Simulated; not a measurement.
Input:

```yaml
crystal:
  periodic: [false, false, false]
  atoms:
    - { symbol: B, position_ang: [-0.2361, -1.2085, 0.5832] }
    - { symbol: C, position_ang: [0.7469, 0.3007, 1.0136] }
    - { symbol: F, position_ang: [0.3153, -1.9019, -0.4184] }
    - { symbol: F, position_ang: [-0.6158, -1.9004, 1.6496] }
    - { symbol: H, position_ang: [-1.2679, 0.0947, -0.9591] }
    - { symbol: F, position_ang: [-1.6678, -0.6558, -0.1028] }
    - { symbol: H, position_ang: [0.3431, 0.5959, -0.2987] }
    - { symbol: "N", position_ang: [-0.2849, 0.8517, -1.4484] }
    - { symbol: H, position_ang: [1.03, -0.0976, 1.9994] }
    - { symbol: H, position_ang: [1.7251, 0.4573, 0.5543] }
    - { symbol: H, position_ang: [0.2268, 1.2219, 1.2769] }
    - { symbol: H, position_ang: [-0.4888, 1.8221, -1.6166] }
    - { symbol: H, position_ang: [0.1742, 0.4199, -2.2328] }
magnetization:
  spin_polarized: true
basis:
  gaussian: { orbitals: "6-31G" }
hamiltonian:
  xc: hf
md:
  timestep: 0.5
  n_steps: 150
  ensemble: nve
  temperature: 300.0
  initial_velocities: maxwell_boltzmann
  seed: 69214
```

Launched with:

```bash
$ dft run input.yaml --threads 1 --pin off --max-ram 2048MiB --backend cpu --events-out ev --progress --plain --runs-dir out
```

Hardware: 1 thread of AMD EPYC 7B13 (Zen 3) (shared host).

Problem. Roughly how long does this run take, and how much memory?

Solution. 4.7 min, with a peak of 0.19 GiB, for 151 ionic steps.
